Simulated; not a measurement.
Values are calculated unless marked as measured or tabulated.
Initial-state core-level shifts of neutral moscovium when its valence configuration changes from [Rn] 5f14 6d10 7s2 7p3. Code: a radial shooting solver on a logarithmic mesh with Libxc functionals. Model: scalar-relativistic Kohn-Sham, PBE, spin-polarised, spherical densities, point nucleus; open shells are filled with parallel spins first (spin-orbit coupling, left out, can overturn this in heavy ions). Shifts are changes of the shell-averaged eigenvalues in eV (positive: less bound).

| valence | 5p | 5d | 6s | 6p |
|---|---|---|---|---|
| 5f14 6d9 7s2 7p4 | -4.813 | -4.801 | -4.664 | -4.307 |
| 5f14 6d8 7s2 7p5 | -9.541 | -9.515 | -9.210 | -8.454 |
| 5f13 6d10 7s2 7p4 | -13.896 | -13.167 | -9.495 | -7.301 |
| 5f14 6d9.5 7s2 7p3.5 | -2.419 | -2.414 | -2.349 | -2.176 |
| 5f14 6d10 7s1.5 7p3.5 | -1.235 | -1.231 | -1.223 | -1.203 |
| 5f14 6d10 7s1 7p4 | -2.443 | -2.435 | -2.418 | -2.377 |
| 5f14 6d9 7s1 7p5 | -7.143 | -7.122 | -6.960 | -6.543 |
| 5f13 6d9 7s1 7p6 | -20.948 | -20.191 | -16.310 | -13.651 |
| 5f12 6d10 7s2 7p5 | -27.868 | -26.380 | -18.927 | -14.520 |

Run times: 10 timed runs behind this took 0.48 to 0.52 s of wall time each (median 0.49 s), on one thread (processor not recorded).
